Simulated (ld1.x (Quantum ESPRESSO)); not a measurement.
Scattering properties, PAW potential for samarium (Sm)

* Element: Sm (Z = 62)
* Generator: ld1.x (Quantum ESPRESSO) 7.5
* Type: PAW
* Functional: LDA (PZ)
* Relativity: scalar-relativistic
* Frozen core: [Kr] 4d10
* Valence charge: 16
* Reference configuration: 4f5 5s2 5p6 5d0 6s0 6p0 (charge +3)
* Partial waves: 5s (bound): rcut 1.36, rcutus 1.44 bohr; 6s (bound, empty): rcut 1.36, rcutus 1.44 bohr; 5p (bound): rcut 1.88, rcutus 2.42 bohr; 6p (bound, empty): rcut 1.88, rcutus 2.42 bohr; 5d (bound, empty): rcut 1.40, rcutus 1.76 bohr; 5d channel at -1.25 Ry: rcut 1.40, rcutus 1.76 bohr; 4f (bound): rcut 1.06, rcutus 1.28 bohr; 4f channel at 1.9 Ry: rcut 1.06, rcutus 1.28 bohr
* Local potential: all-electron potential smoothed inside 1.14 bohr (lloc = -2)
* Core correction: Bessel-smoothed model core inside 0.90 bohr
* Augmentation charge: BESSEL, radius 1.10 bohr

The phase is arctan(r·u′/u) with u = r·R(r), unwrapped; energies in Ry, scanned from -7 to 5 Ry. A pole is an energy at which the radial function vanishes at the test radius. The pseudo phase is shifted by a multiple of π to meet the all-electron one at the reference energy, and phase errors are pseudo minus all-electron; the curves can meet again beyond the range given. Levels narrower than the energy grid can be missing from the lists of poles.

```json
{"channel": "s", "radius (bohr)": "2.66", "reference energy (Ry)": "-1.61", "poles, all-electron": "-5.11, 2.19", "poles, pseudo": "-5.11, 2.17, 4.57", "unbroken range about the reference energy with phases within 0.05 rad": "below 4.2", "phase error 1 Ry above the reference energy (rad)": "-0.000"}
{"channel": "p", "radius (bohr)": "2.66", "reference energy (Ry)": "-1.23", "poles, all-electron": "-3.38, 3.75", "poles, pseudo": "-3.38, 2.85", "unbroken range about the reference energy with phases within 0.05 rad": "below 0.0", "phase error 1 Ry above the reference energy (rad)": "-0.026"}
{"channel": "d", "radius (bohr)": "2.66", "reference energy (Ry)": "-1.81", "poles, all-electron": "-0.83", "poles, pseudo": "-0.83", "unbroken range about the reference energy with phases within 0.05 rad": "below 2.1", "phase error 1 Ry above the reference energy (rad)": "-0.000"}
{"channel": "f", "radius (bohr)": "2.66", "reference energy (Ry)": "-2.41", "poles, all-electron": "-2.36, 2.35", "poles, pseudo": "-2.36, 2.35", "unbroken range about the reference energy with phases within 0.05 rad": "the whole range", "phase error 1 Ry above the reference energy (rad)": "+0.000"}
```

The ghost test of this file was not conclusive. Its overlap operator is not positive definite in a basis up to 400 Ry (lowest eigenvalue p -0.07), so the file is unfit for use: the generalised eigenproblem breaks down once the basis is large enough, and its test numbers describe a broken file.

Phases in the d channel:

```
E (Ry)  all-electron  pseudo
 -7.00         1.402   1.401
 -6.74         1.397   1.397
 -6.48         1.391   1.391
 -6.22         1.386   1.386
 -5.96         1.379   1.379
 -5.70         1.372   1.372
 -5.44         1.364   1.364
 -5.18         1.355   1.355
 -4.92         1.345   1.345
 -4.66         1.333   1.333
 -4.40         1.318   1.318
 -4.14         1.301   1.301
 -3.88         1.279   1.279
 -3.62         1.251   1.251
 -3.36         1.213   1.213
 -3.10         1.159   1.159
 -2.84         1.073   1.073
 -2.58         0.919   0.919
 -2.32         0.578   0.578
 -2.06        -0.205  -0.205
 -1.80        -0.961  -0.961
 -1.54        -1.285  -1.285
 -1.28        -1.437  -1.437
 -1.02        -1.525  -1.525
 -0.76        -1.585  -1.585
 -0.50        -1.631  -1.631
 -0.24        -1.671  -1.671
  0.02        -1.708  -1.708
  0.28        -1.745  -1.746
  0.54        -1.786  -1.787
  0.80        -1.834  -1.836
  1.06        -1.895  -1.897
  1.32        -1.978  -1.983
  1.58        -2.103  -2.113
  1.84        -2.311  -2.333
  2.10        -2.686  -2.737
  2.36        -3.273  -3.350
  2.62        -3.807  -3.868
  2.88        -4.119  -4.159
  3.14        -4.293  -4.322
  3.40        -4.399  -4.422
  3.66        -4.470  -4.489
  3.92        -4.521  -4.538
  4.18        -4.559  -4.575
  4.44        -4.589  -4.605
  4.70        -4.614  -4.629
  4.96        -4.635  -4.650
```

The run behind this took 7.3 s of wall time on one thread (processor not recorded).
